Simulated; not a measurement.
`C=N[SiH2]S` + HBr → `C=N[SiH2]Br` + H₂S at 700 K and 1 bar (ligand exchange at the Si–S bond).

Isolated molecules relaxed with PBE0-D4/def2-TZVP; ΔE leaves out vibrations. CBS: MP2 limit from def2 TZ/QZ plus the TZ coupled-cluster correction, frozen cores. This one scheme is used for every species. For Br outer-core shells are correlated without core-valence functions, which leaves a few kJ/mol of doubt a bond. Scalar relativity is left out up to krypton. One conformer a species, not always the lowest.

```
      species  CCSD(T)/CBS energy (Eh)  H − E (kJ/mol)  S (J/(mol·K))
 `C=N[SiH2]S`               -782.63012           219.3          430.5
          HBr              -2573.91920            36.5          223.7
`C=N[SiH2]Br`              -2957.59030           190.2          418.9
          H₂S               -398.97279            64.8          236.9
```

H − E and S are ideal-gas, rigid-rotor, harmonic terms from PBE0-D4/def2-TZVP, for one conformer and one mirror image of each species. 1 Eh = 2625.50 kJ/mol, R = 8.31446 J/(mol·K).

Problem. By hand: ΔE, ΔH, ΔS and ΔG.

Solution. ΔE = (-2957.59030) + (-398.97279) − (-782.63012) − (-2573.91920) = -0.01377 Eh = -36.2 kJ/mol. Δ(H − E) = 190.2 + 64.8 − 219.3 − 36.5 = -0.8, so ΔH = -37.0 kJ/mol. ΔS = 418.9 + 236.9 − 430.5 − 223.7 = 1.6 J/(mol·K). ΔG = -37.0 − 700 × (1.6)/1000 = -38.1 kJ/mol.

Problem. By hand: the equilibrium constant, and the temperature at which ΔG would vanish if ΔH and ΔS stayed fixed.

Solution. log₁₀ K = −ΔG/(RT ln 10) = 2.8. ΔH and −TΔS have one sign here, so there is no such temperature.

The number of gas molecules stays the same, so ΔS is small and ΔH decides. A doubt of 5 kJ/mol in ΔE shifts log₁₀ K by 0.4 here. Other conformers and mirror images would add mixing entropy, several J/(mol·K) or more a flexible species. These are equilibria of isolated gas molecules and say nothing of rates. Largest T1 diagnostic: 0.013 (customary marks: 0.02 for closed shells, 0.045 for open ones).

ΔS is within the doubt of such terms, so its sign, and with it that verdict, could turn.

Wall times of runs on species here (2 to 9 atoms): PBE0-D4/def2-TZVP relaxation (4 runs), 0.6 to 29 s each; PBE0-D4/def2-TZVP vibrational analysis (4 runs), 2.9 s to 1.8 min each. They ran on 2 to 4 threads of various AMD EPYC, Arm Neoverse and Intel Xeon processors (where recorded). Some hosts were shared, and the program was a development build.
